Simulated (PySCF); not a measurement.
Isomers of C3H8ClFSi2.

All values: PBE0/pcSseg-1 (PySCF) at GFN2-xTB geometries, gas phase, one conformer each.

Problem. Rank by the highest IAO charge on any atom, highest value first.
A. `[CH2:1]=[CH:2][Si@@H:3]([Cl:4])[SiH2:5][CH2:6][F:7]` with C1–C2–Si3–Cl4 -139°, C2–Si3–Si5–C6 127°, Si3–Si5–C6–F7 -50°
B. `[F:1]/[C:2]([SiH3:3])=[CH:4]\[CH2:5][SiH2:6][Cl:7]` with C2–C4–C5–Si6 99°, C4–C5–Si6–Cl7 60°
C. `[CH3:1][Si@H:2]([Cl:3])/[C:4]([F:5])=[CH:6]\[SiH3:7]` with C1–Si2–C4–F5 -104°
D. `[CH2:1]=[CH:2][SiH2:3][Si@H:4]([Cl:5])[CH2:6][F:7]` with C1–C2–Si3–Si4 -108°, C2–Si3–Si4–Cl5 -143°, Si3–Si4–C6–F7 -49°

Solution. C (+0.927 e), B (+0.818 e), A (+0.662 e), D (+0.640 e).

Problem. Rank by HOMO–LUMO gap, lowest first.
A. `[F:1][C@@H:2]1[CH2:3][Si@H:4]([Cl:5])[CH2:6][SiH2:7]1` with F1–C2–C3–Si4 -166°, C2–C3–Si4–Cl5 148°, C3–Si4–C6–Si7 -4°, Si4–C6–Si7–C2 -16°
B. `[CH2:1]=[CH:2][Si@@H:3]([Cl:4])[SiH2:5][CH2:6][F:7]` with C1–C2–Si3–Cl4 -139°, C2–Si3–Si5–C6 127°, Si3–Si5–C6–F7 -50°
C. `[F:1]/[C:2]([SiH3:3])=[CH:4]\[CH2:5][SiH2:6][Cl:7]` with C2–C4–C5–Si6 99°, C4–C5–Si6–Cl7 60°

Solution. C (6.92 eV), B (7.14 eV), A (8.34 eV).

Problem. Rank by the lowest IAO charge on any atom, highest value first.
A. `[CH3:1][Si@H:2]([Cl:3])/[C:4]([F:5])=[CH:6]\[SiH3:7]` with C1–Si2–C4–F5 -104°
B. `[F:1]/[C:2]([SiH3:3])=[CH:4]\[CH2:5][SiH2:6][Cl:7]` with C2–C4–C5–Si6 99°, C4–C5–Si6–Cl7 60°
C. `[F:1][C@@H:2]1[CH2:3][Si@H:4]([Cl:5])[CH2:6][SiH2:7]1` with F1–C2–C3–Si4 -166°, C2–C3–Si4–Cl5 148°, C3–Si4–C6–Si7 -4°, Si4–C6–Si7–C2 -16°
D. `[CH2:1]=[CH:2][Si@@H:3]([Cl:4])[SiH2:5][CH2:6][F:7]` with C1–C2–Si3–Cl4 -139°, C2–Si3–Si5–C6 127°, Si3–Si5–C6–F7 -50°

Solution. D (-0.417 e), B (-0.550 e), A (-0.724 e), C (-0.853 e).

All values together:

```tsv
SMILES	μ (D)	HOMO (eV)	LUMO (eV)	lowest IAO charge (e)	highest IAO charge (e)	lowest Hirshfeld charge (e)	highest Hirshfeld charge (e)
F[C@@H]1C[Si@H](Cl)C[SiH2]1	1.96	-8.17	0.17	-0.853 (C)	+0.940 (Si)	-0.255 (C)	+0.375 (Si)
C=C[Si@@H](Cl)[SiH2]CF	1.55	-8.06	-0.91	-0.417 (C)	+0.662 (Si)	-0.141 (C/Cl)	+0.282 (Si)
C[Si@H](Cl)/C(F)=C\[SiH3]	1.56	-7.81	-1.00	-0.724 (C)	+0.927 (Si)	-0.210 (C)	+0.373 (Si)
C=C[SiH2][Si@H](Cl)CF	0.87	-7.78	-0.84	-0.413 (C)	+0.640 (Si)	-0.137 (C)	+0.276 (Si)
F/C([SiH3])=C\C[SiH2]Cl	0.71	-7.24	-0.32	-0.550 (C)	+0.818 (Si)	-0.158 (C)	+0.356 (Si)
```

Conformers: `[F:1][C@@H:2]1[CH2:3][Si@H:4]([Cl:5])[CH2:6][SiH2:7]1` with F1–C2–C3–Si4 -166°, C2–C3–Si4–Cl5 148°, C3–Si4–C6–Si7 -4°, Si4–C6–Si7–C2 -16°; `[CH2:1]=[CH:2][Si@@H:3]([Cl:4])[SiH2:5][CH2:6][F:7]` with C1–C2–Si3–Cl4 -139°, C2–Si3–Si5–C6 127°, Si3–Si5–C6–F7 -50°; `[CH3:1][Si@H:2]([Cl:3])/[C:4]([F:5])=[CH:6]\[SiH3:7]` with C1–Si2–C4–F5 -104°; `[CH2:1]=[CH:2][SiH2:3][Si@H:4]([Cl:5])[CH2:6][F:7]` with C1–C2–Si3–Si4 -108°, C2–Si3–Si4–Cl5 -143°, Si3–Si4–C6–F7 -49°; `[F:1]/[C:2]([SiH3:3])=[CH:4]\[CH2:5][SiH2:6][Cl:7]` with C2–C4–C5–Si6 99°, C4–C5–Si6–Cl7 60°.

Timing: 5 timed runs behind this (PBE0/pcSseg-1 NMR shielding; inputs of 15 atoms) took 49 s to 2 min of wall time each (median 51 s), on one thread of Arm Neoverse N1 or Intel Xeon at 2.5 GHz. The hosts were shared, so the times are rough.
